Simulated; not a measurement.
The gadolinium ion Gd3+, configuration [Xe] 4f7 (the NIST ground configuration). All-electron calculation, Dirac Kohn-Sham, PBE, spin-unpolarised, spherical densities, point nucleus; open shells fill j = l - 1/2 first. Program: a radial shooting solver on a logarithmic mesh with Libxc functionals.

Spin-orbit splittings of the eigenvalues, e(l+1/2) - e(l-1/2), with zeta = 2 splitting/(2l+1) and mean radii in bohr:

shell,occ.,splitting (eV),zeta (eV),<r> j=l-1/2,<r> j=l+1/2
2p,6,695.9,463.9,0.07746,0.08430
3p,6,142.8,95.17,0.2336,0.2467
3d,10,31.10,12.44,0.2187,0.2228
4p,6,31.74,21.16,0.5649,0.5944
4d,10,5.736,2.295,0.6303,0.6408
4f,7,0.7594,0.2170,0.8478,0.8588
5p,6,4.508,3.005,1.471,1.556
5d,0,0.4404,0.1762,2.142,2.178

The run behind this took 0.17 s of wall time on one thread (processor not recorded).
